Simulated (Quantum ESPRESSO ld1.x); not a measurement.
Species: Fr54+. Configuration: [Ar] 3d10 4s2 4p3. All-electron calculation, non-relativistic Kohn-Sham, LDA (Slater exchange, VWN5 correlation), spin-unpolarised, spherical densities, point nucleus; relativity is left out, which matters for an element this heavy. Program: ld1.x of Quantum ESPRESSO 7.5.

Normalised radial functions P(r) = r R(r), r in bohr:

```
   r/bohr * 2p, o 4s, + 4p (the largest magnitude, 3.92, reaches the edge; | marks zero, & curves that meet)
0.0005769                             &o
0.0007333                             &o
0.0009323                             &o
 0.001185                             &o
 0.001495                             &o
   0.0019                             & o
 0.002415                             & o
 0.003071                             +* o
 0.003903                             +* o
 0.004962                             |+*o
 0.006308                             |+ *o
 0.008019                             |+  &
  0.01011                             | + o *
  0.01286                             |  &     *
  0.01634                             | o +       *
  0.02078                             |o   +          *
  0.02641                           o |     +             *
  0.03358                         o   |     +                 *
  0.04268                       o     |     +                    *
  0.05426                       o     |   +                      *
  0.06843                         o   +                       *
  0.08699                         +   |o                *
   0.1106                     +       |      o    *
   0.1406                    +        |     *  o
   0.1787                         +   | *  o
   0.2272                         o   |*   +
   0.2888                 o           *            +
   0.3672               o             *             +
   0.4631                   o         *        +
   0.5887                         o   *   +
   0.7483                            o*+
   0.9513                             &
```

2p: eigenvalue -17725.4 eV, 0 radial nodes, <r> = 0.0614 bohr, 90 % of the charge inside 0.0990 bohr. 4s: eigenvalue -3277.2 eV, 3 radial nodes at r = 0.0221, 0.0823, 0.207 bohr, <r> = 0.344 bohr, 90 % of the charge inside 0.484 bohr. 4p: eigenvalue -3169.7 eV, 2 radial nodes at r = 0.0702, 0.198 bohr, <r> = 0.339 bohr, 90 % of the charge inside 0.481 bohr.

Cost: the run behind this took 0.66 s (wall time) on one thread (processor not recorded).
